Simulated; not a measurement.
Ionisation ladder of osmium, from Os22+ to Os43+. Each ion is in the ground configuration listed by NIST, and IE = E(next ion) - E(this ion). Method: Dirac Kohn-Sham, PBE, spin-unpolarised, spherical densities, point nucleus; open shells are shared between the two j in proportion to 2j + 1; computed with a radial shooting solver on a logarithmic mesh with Libxc functionals.

species,configuration,E (hartree),"IE, Delta-SCF (eV)",-e(HOMO) (eV),HOMO,"IE, NIST (eV)",kind,error (eV)
Os22+,[Kr] 4d10 4f8,-17081.6139,647.07,622.35,4f7/2,670,theory,-22.9
Os23+,[Kr] 4d10 4f7,-17057.8345,693.99,668.62,4f7/2,720,theory,-26.0
Os24+,[Kr] 4d10 4f6,-17032.3307,742.09,716.08,4f7/2,770,theory,-27.9
Os25+,[Kr] 4d10 4f5,-17005.0593,791.34,764.69,4f7/2,820,theory,-28.7
Os26+,[Kr] 4d10 4f4,-16975.9781,841.72,814.44,4f7/2,870,theory,-28.3
Os27+,[Kr] 4d10 4f3,-16945.0455,893.21,865.31,4f7/2,920,theory,-26.8
Os28+,[Kr] 4d10 4f2,-16912.2206,945.80,917.29,4f7/2,970,theory,-24.2
Os29+,[Kr] 4d10 4f1,-16877.4630,999.47,970.35,4f7/2,1015,theory,-15.5
Os30+,[Kr] 4d10,-16840.7332,1270.4,1236.5,4d5/2,1262,theory,+8.4
Os31+,[Kr] 4d9,-16794.0464,1323.1,1288.7,4d5/2,1311,theory,+12.1
Os32+,[Kr] 4d8,-16745.4250,1376.3,1341.5,4d5/2,1364,theory,+12.3
Os33+,[Kr] 4d7,-16694.8465,1430.2,1394.9,4d5/2,1420,theory,+10.2
Os34+,[Kr] 4d6,-16642.2891,1484.6,1448.9,4d5/2,1474,theory,+10.6
Os35+,[Kr] 4d5,-16587.7311,1539.6,1503.5,4d5/2,1528,theory,+11.6
Os36+,[Kr] 4d4,-16531.1511,1595.2,1558.6,4d5/2,1606,theory,-10.8
Os37+,[Kr] 4d3,-16472.5282,1651.4,1614.3,4d5/2,1660,theory,-8.6
Os38+,[Kr] 4d2,-16411.8420,1708.0,1670.6,4d5/2,1720,theory,-12.0
Os39+,[Kr] 4d1,-16349.0724,1765.3,1727.4,4d5/2,1776,theory,-10.7
Os40+,[Kr],-16284.2000,2037.0,1972.0,4p3/2,1996,theory,+41.0
Os41+,[Ar] 3d10 4s2 4p5,-16209.3402,2094.8,2029.1,4p3/2,2052,theory,+42.8
Os42+,[Ar] 3d10 4s2 4p4,-16132.3580,2152.8,2086.5,4p3/2,2112,theory,+40.8
Os43+,[Ar] 3d10 4s2 4p3,-16053.2437,2211.0,2144.1,4p3/2,2168,theory,+43.0

Reference values: NIST Atomic Spectra Database (exp. = measured, semi-emp. = semi-empirical, theory = theoretical value adopted there). The ionisation energy per charge of the ion left behind rises most, in proportion, at Os30+ ([Kr] 4d10), from 33.316 to 40.981 eV. Spin polarisation and multiplet splitting are left out, so open shells lie too high by an amount that depends on their filling. Sharing an open shell by 2j + 1 raises it above the true ground level by a part of the spin-orbit splitting, which enters the differences from NIST.

Beside tabulated values, note that spin-unpolarised runs miss the spin-polarisation part of the exchange energy of open shells.

Timing: 23 timed runs behind this needed 0.1 to 0.15 s of wall time each (median 0.12 s), on one thread (processor not recorded).
